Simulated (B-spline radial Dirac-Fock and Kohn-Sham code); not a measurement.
**Es⁺: K-LL lines in intermediate coupling**

System: Es⁺, configuration [Rn] 5f11 7s1.

Level of theory: relaxed Dirac-Fock hole states (ΔSCF) with Breit and QED corrections and a finite nucleus; an atomic code on a B-spline grid. The two-hole levels come from diagonalising the Coulomb interaction among the jj configurations; intensities are independent-particle Coulomb rates. Kinetic energies are from the vacuum level. Correlation and solid-state effects are left out. Open outer shells are spectators and are not coupled to the holes. The rates lack the Breit term, which in heavy atoms raises K-L1L1 and K-L1L2. Labels follow the leading weight; the literature often keeps the label of the LS limit.

| kinetic energy (eV) | J | leading jj holes (weight) | leading LS term (weight) | intensity (%) |
| --- | --- | --- | --- | --- |
| 84426.8 | 0 | L1L1 (1.00) | ¹S0 (1.00) | 17.7 |
| 85353.6 | 1 | L1L2 (1.00) | ³P1 (0.65) | 26.1 |
| 85413.0 | 0 | L1L2 (1.00) | ³P0 (1.00) | 5.2 |
| 86162.9 | 0 | L2L2 (1.00) | ³P0 (0.66) | 2.2 |
| 90827.9 | 1 | L1L3 (1.00) | ¹P1 (0.65) | 9.7 |
| 90949.3 | 2 | L1L3 (1.00) | ³P2 (1.00) | 3.2 |
| 91747.7 | 2 | L2L3 (1.00) | ¹D2 (0.67) | 27.8 |
| 91782.0 | 1 | L2L3 (1.00) | ³P1 (1.00) | 0.3 |
| 97217.4 | 0 | L3L3 (1.00) | ¹S0 (0.66) | 0.7 |
| 97289.2 | 2 | L3L3 (1.00) | ³P2 (0.67) | 7.2 |

The strongest line, by its leading LS label ¹D2, lies at 91747.7 eV. The mean weight of the leading component is 1.00 in jj and 0.80 in LS coupling, so jj labels describe these levels better.

Values without a named source are computed, but for edge energies of neutral atoms, which are taken from tables.
